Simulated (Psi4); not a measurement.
Here is a job for Psi4.
```
memory 2 GB

molecule {
0 1
Te   -0.01170558    0.01195986    0.61430806
Cl    1.11463884    1.32379797   -0.94476070
Cl   -1.07883353   -1.36038108   -0.93429926
}

set {
  basis def2-tzvpd
}

energy('b3lyp')
print_variables()
```

Give the number of basis functions at the level B3LYP/def2-TZVPD (Psi4).

151

Predict the dipole moment from B3LYP/def2-TZVPD.

2.00 D
